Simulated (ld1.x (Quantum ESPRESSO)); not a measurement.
**What the settings do to the TM semilocal potential of Po (Z = 84)**

Base potential:

Po (Z = 84), norm-conserving Troullier–Martins (semilocal form), made with ld1.x (Quantum ESPRESSO) 7.5 (PW91, scalar-relativistic). Core [Kr] 4d10 4f14 5s2, reference 5p6 5d10 6s1.75 6p4.25. Waves: 5p (bound): rc 1.45 bohr; 5d (bound): rc 1.05 bohr; 6s (bound): rc 1.50 bohr. Local part: the s channel. Core correction: none.

Occupied shells without a wave of their own: 6p. They enter only through the test configuration that unscreens the potential.

Cutoffs, loose and tight: the cutoffs (Ry, on a coarse ladder) from which the occupation-weighted sum of valence levels, in a spherical-Bessel basis at the reference potential, stays within 10 and 1 mRy of its value at 400 Ry. They do not see the model core or the augmentation charge, which bear on the density cutoff. Test errors are all-electron minus pseudo excitation energies from the reference, over the configurations 5p6 5d10 6s2 6p4; 5p6 5d10 6s2 6p3; 5p6 5d10 6s2 6p2; 5p6 5d10 6s2 6p0; 5p5 5d10 6s2 6p4; 5p6 5d9 6s2 6p4; 5p6 5d10 6s1 6p4. A dash means not determined; rows that change the core or the reference have their own tests.

In the semilocal form every listed channel keeps its own potential, so the choice of the local channel does not act on these tests. It acts once the file is put into the separable form.

A semilocal file is local in each channel, so a ghost entry of none says nothing of the separable form that plane-wave codes build from it.

On the changes marked as counting shells twice: ld1.x takes every shell without a wave as core, so the model core holds the marked electrons as well and exchange and correlation see them twice. This cancels in the reference configuration, but the file is broken for other ones, and its errors say nothing about a proper core correction.

```tsv
change	outcome	cutoff, loose	cutoff, tight	bound ghosts	largest test error (meV)
base	generated, misses its reference levels by 0.93 eV	100 Ry	180 Ry	none	-8393
core correction a·sin(br)/r model core inside 1.16 bohr (6p counted twice)	generated, misses its reference levels by 0.93 eV	100 Ry	180 Ry	none	-10164
```

What comes out with this change to the base: type PAW, which also changes the form from semilocal to separable; waves now 6s (bound): rcut 1.30, rcutus 1.50 bohr; 6s channel at 4.05 Ry: rcut 1.30, rcutus 1.50 bohr; 5p (bound): rcut 1.25, rcutus 1.45 bohr; 6p (bound): rcut 1.25, rcutus 1.45 bohr; 5d (bound): rcut 0.90, rcutus 1.05 bohr; 5d channel at 0.8 Ry: rcut 0.90, rcutus 1.05 bohr; local potential all-electron potential smoothed inside 1.00 bohr (lloc = -1); core correction a·sin(br)/r model core, default radius (ld1.x builds one for every PAW set, though the input has nlcc=.false.); augmentation PSQ, inside the norm-conserving radii?

outcome: failed: new_paw_hamiltonian: negative rho. Cause: the pseudo-density turned negative during the self-consistent test, most likely because a state had been found with a wrong node count and its wave set to zero before.

What comes out with this change to the base: reference 5p6 5d10 6s2 6p4?

outcome: generated, misses its reference levels by 0.91 eV; cutoff, loose: 100 Ry; cutoff, tight: 180 Ry; bound ghosts: none; largest test error (meV): -7919.

What comes out with this change to the base: wave 6s (bound): rc 1.50 bohr becomes 6s (bound): rc 1.64 bohr?

outcome: generated, misses its reference levels by 0.93 eV; cutoff, loose: 90 Ry; cutoff, tight: 160 Ry; bound ghosts: none; largest test error (meV): -8446.

Cost: 5 timed runs behind this (1 unconverged or failed) lasted 0.76 to 8.3 s of wall time each (median 4.8 s), on one thread (processor not recorded).
